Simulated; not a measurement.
## Molecular dynamics of C2H5ClO2Si

input.yaml

```yaml
crystal:
  periodic: [false, false, false]
  atoms:
    - { symbol: O, position_ang: [-2.407046, 0.67537, -0.351838] }
    - { symbol: C, position_ang: [-1.786228, 0.938682, 0.712709] }
    - { symbol: O, position_ang: [-0.546197, 0.331283, 1.120465] }
    - { symbol: C, position_ang: [-0.133124, -0.659056, 0.070349] }
    - { symbol: Si, position_ang: [1.553068, -0.235446, -0.693739] }
    - { symbol: Cl, position_ang: [3.078464, -0.463215, 0.748794] }
    - { symbol: H, position_ang: [-2.066927, 1.671154, 1.521814] }
    - { symbol: H, position_ang: [-0.939463, -0.634241, -0.70881] }
    - { symbol: H, position_ang: [-0.118813, -1.666764, 0.543207] }
    - { symbol: H, position_ang: [1.587588, 1.146266, -1.158415] }
    - { symbol: H, position_ang: [1.844078, -1.160933, -1.783834] }
magnetization:
  spin_polarized: true
basis:
  gaussian: { orbitals: STO-3G }
hamiltonian:
  xc: pbe
md:
  timestep: 4.0
  n_steps: 40
  ensemble: nvt_langevin
  temperature: 3000.0
  initial_velocities: maxwell_boltzmann
  seed: 895147
  friction: 0.001
```

Run as:

```bash
$ dft run input.yaml --threads 1 --pin off --max-ram 2048MiB --backend cpu --events-out ev --progress --plain --runs-dir out
```

It starts from a relaxed structure.

Output, in part (warnings, step lines):

```
md step     0: t =     0.00 fs  T =  2727.3 K  F+E_penalty+E_count = -26324.20896081 eV  E_kin = 3.877800 eV  (27 SCF iters)
md step     1: t =     4.00 fs  T =  5640.2 K  F+E_penalty+E_count = -26318.78222318 eV  E_kin = 8.019609 eV  (36 SCF iters)
md step     2: t =     8.00 fs  T = 19627.5 K  F+E_penalty+E_count = -26313.57400160 eV  E_kin = 27.907509 eV  (116 SCF iters)
md step     3: t =    12.00 fs  T = 29628.5 K  F+E_penalty+E_count = -26307.82040788 eV  E_kin = 42.127646 eV  (72 SCF iters)
md step     4: t =    16.00 fs  T = 73358.3 K  F+E_penalty+E_count = -26298.73865512 eV  E_kin = 104.305246 eV  (69 SCF iters)
md step     5: t =    20.00 fs  T = 120987.7 K  F+E_penalty+E_count = -26301.93819084 eV  E_kin = 172.027514 eV  (61 SCF iters)
md step     6: t =    24.00 fs  T = 119153.8 K  F+E_penalty+E_count = -26300.60051711 eV  E_kin = 169.420036 eV  (53 SCF iters)
md step     7: t =    28.00 fs  T = 119637.2 K  F+E_penalty+E_count = -26302.17850126 eV  E_kin = 170.107297 eV  (64 SCF iters)
md step     8: t =    32.00 fs  T = 119595.0 K  F+E_penalty+E_count = -26303.49557901 eV  E_kin = 170.047390 eV  (63 SCF iters)
md step     9: t =    36.00 fs  T = 119339.5 K  F+E_penalty+E_count = -26300.90581034 eV  E_kin = 169.684066 eV  (382 SCF iters)
md step    10: t =    40.00 fs  T = 118293.6 K  F+E_penalty+E_count = -26301.02881667 eV  E_kin = 168.197003 eV  (90 SCF iters)
md step    11: t =    44.00 fs  T = 115798.9 K  F+E_penalty+E_count = -26299.24017807 eV  E_kin = 164.649842 eV  (115 SCF iters)
md step    12: t =    48.00 fs  T = 114468.1 K  F+E_penalty+E_count = -26299.74969839 eV  E_kin = 162.757596 eV  (152 SCF iters)
md step    13: t =    52.00 fs  T = 114586.8 K  F+E_penalty+E_count = -26301.34641163 eV  E_kin = 162.926452 eV  (41 SCF iters)
md step    14: t =    56.00 fs  T = 116761.1 K  F+E_penalty+E_count = -26294.34315103 eV  E_kin = 166.017873 eV  (37 SCF iters)
md step    15: t =    60.00 fs  T = 133980.1 K  F+E_penalty+E_count = -26293.46089431 eV  E_kin = 190.500874 eV  (107 SCF iters)
md step    16: t =    64.00 fs  T = 128449.5 K  F+E_penalty+E_count = -26279.61782918 eV  E_kin = 182.637240 eV  (173 SCF iters)
md step    17: t =    68.00 fs  T = 139411.1 K  F+E_penalty+E_count = -26291.43915144 eV  E_kin = 198.223109 eV  (292 SCF iters)
md step    18: t =    72.00 fs  T = 137585.9 K  F+E_penalty+E_count = -26288.57571768 eV  E_kin = 195.627827 eV  (312 SCF iters)
md step    19: t =    76.00 fs  T = 136191.5 K  F+E_penalty+E_count = -26287.44376222 eV  E_kin = 193.645231 eV  (357 SCF iters)
md step    20: t =    80.00 fs  T = 134612.7 K  F+E_penalty+E_count = -26286.91030767 eV  E_kin = 191.400427 eV  (338 SCF iters)
md step    21: t =    84.00 fs  T = 132908.6 K  F+E_penalty+E_count = -26286.31450881 eV  E_kin = 188.977358 eV  (366 SCF iters)
md step    22: t =    88.00 fs  T = 131508.6 K  F+E_penalty+E_count = -26286.17008950 eV  E_kin = 186.986800 eV  (478 SCF iters)
md step    23: t =    92.00 fs  T = 130811.6 K  F+E_penalty+E_count = -26285.72543058 eV  E_kin = 185.995839 eV  (420 SCF iters)
md step    24: t =    96.00 fs  T = 130189.7 K  F+E_penalty+E_count = -26285.30620737 eV  E_kin = 185.111574 eV  (480 SCF iters)
md step    25: t =   100.00 fs  T = 128469.1 K  F+E_penalty+E_count = -26284.88841554 eV  E_kin = 182.665135 eV  (658 SCF iters)
md step    26: t =   104.00 fs  T = 127580.2 K  F+E_penalty+E_count = -26285.06567329 eV  E_kin = 181.401201 eV  (754 SCF iters)
md step    27: t =   108.00 fs  T = 127086.0 K  F+E_penalty+E_count = -26284.86352128 eV  E_kin = 180.698503 eV  (704 SCF iters)
md step    28: t =   112.00 fs  T = 126943.7 K  F+E_penalty+E_count = -26284.68291617 eV  E_kin = 180.496170 eV  (542 SCF iters)
Error: SIGTERM received: run cancelled behind 1591 evaluations of the mean field
```

The run was cut off at its time limit. The temperature shot up to 140000 K, far beyond the bath's, so the integration failed: the time step of 4 fs is too long for the fastest motions that this run met, and the later frames carry no physical meaning.

Parted: C2–O3 1.44 → 8.86 Å, C2–H7 1.13 → 14.89 Å, O3–C4 1.50 → 11.34 Å, C4–Si5 1.90 → 11.65 Å, C4–H8 1.12 → 68.26 Å, C4–H9 1.11 → 109.97 Å. It ends as C + CO + Cl + H + H + H + H + H + O + Si. Pairs count as bonded within 1.25 times the sum of covalent radii (0.12 Å more for H–H).

Last frame:

```xyz
11
Properties=species:S:1:pos:R:3
O -3.517 1.492 0.261
C -2.822 0.574 -0.274
O -3.119 2.811 8.292
C -3.494 4.836 -2.857
Si 7.271 1.571 0.169
Cl 2.825 -0.029 0.039
H -5.667 11.905 8.951
H -47.631 -27.030 -44.036
H 13.550 -86.696 55.660
H 4.898 -11.378 -15.285
H -1.380 -75.069 -87.562
```

Time of the run: 22 min on 1 thread of Intel(R) Xeon(R) Processor @ 2.50GHz (Skylake/Cascade Lake) (shared host), peak memory 0.14 GiB.
